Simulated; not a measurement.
A nudged elastic band was laid between two geometries of C₂H₁₀OSi₃ (16 atoms, charge 0, multiplicity 1).

Computed with RKS B3LYP-D4/6-31G.

```
movable images  : 5
climbing image  : yes
spring          : 5.0 eV/Å²
optimiser       : quadratic models (default)
start path      : IDPP
force threshold : 0.03 eV/Å
iteration limit : 49
end points      : relaxed
```

First end point:

```xyz
16
Properties=species:S:1:pos:R:3
C 0.415 -2.288 -0.293
C 0.513 -1.199 0.484
Si 1.316 -1.147 2.214
O 0.038 0.069 0.144
Si -0.767 0.554 -1.348
Si -1.179 2.847 -1.018
H 0.808 -3.240 0.044
H -0.052 -2.280 -1.275
H 0.304 -0.718 3.234
H 2.451 -0.166 2.219
H 1.833 -2.514 2.563
H -2.026 -0.253 -1.536
H 0.135 0.277 -2.524
H 0.114 3.573 -0.789
H -1.847 3.417 -2.239
H -2.081 3.045 0.165
```

Last end point:

```xyz
16
Properties=species:S:1:pos:R:3
C -0.281 -2.327 0.041
C 0.158 -1.217 0.655
Si 1.002 -1.164 2.365
O 0.064 0.074 0.132
Si -0.613 0.559 -1.423
Si -0.335 2.896 -1.423
H -0.172 -3.295 0.514
H -0.760 -2.319 -0.935
H 1.104 -2.558 2.912
H 0.198 -0.315 3.305
H 2.375 -0.573 2.238
H -2.057 0.135 -1.506
H 0.131 -0.129 -2.538
H 1.120 3.241 -1.309
H -0.871 3.463 -2.709
H -1.086 3.504 -0.276
```

Problem. What changes between the two ends?

Solution. No bond is made or broken. The dihedral O4–C2–Si3–H9 goes from 60 to -180°. The two ends are copies of one structure, up to a mirror image or an exchange of like atoms.

Problem. What energy profile does the band end with?

Solution. The run converged. The highest image is number 3 of 0 to 6, 0.087 eV above the ends, which have the same energy within 2 meV. A vibrational analysis at the climbing image gives one clearly imaginary mode, 139i cm⁻¹: a first-order saddle point. Limits of this set-up: no polarisation functions.

```csv
image,path coordinate (Å),energy (eV),dihedral O4–C2–Si3–H9 (°)
0,0.00,0.000,60
1,0.85,0.015,74
2,1.70,0.059,96
3,2.55,0.087,121
4,3.40,0.058,145
5,4.26,0.014,167
6,5.11,0.000,-180
```

Problem. What is the geometry of the highest image?

Solution. 
```xyz
16
Properties=species:S:1:pos:R:3
C -0.192 -2.319 0.004
C 0.212 -1.206 0.634
Si 1.070 -1.172 2.350
O 0.064 0.087 0.128
Si -0.652 0.560 -1.412
Si -0.461 2.905 -1.385
H -0.045 -3.293 0.456
H -0.676 -2.312 -0.970
H 0.182 -1.791 3.393
H 1.371 0.243 2.728
H 2.349 -1.963 2.312
H -2.080 0.082 -1.482
H 0.102 -0.086 -2.546
H 0.981 3.304 -1.276
H -1.025 3.467 -2.661
H -1.225 3.473 -0.227
```

Problem. What are the harmonic wavenumbers there?

Solution. 139i, 45, 65, 71, 105, 177, 233, 380, 388, 396, 430, 522, 604, 606, 649, 662, 685, 709, 729, 798, 866, 890, 899, 919, 919, 922, 932, 947, 1009, 1230, 1468, 1673, 2127, 2146, 2153, 2160, 2165, 2184, 2196, 2208, 3165, 3255 cm⁻¹.

The band took 8 iterations and of the order of 6 core-minutes.

The run took 5.7 min on 1 thread of Arm Neoverse V1 (shared host), peak memory 0.23 GiB.
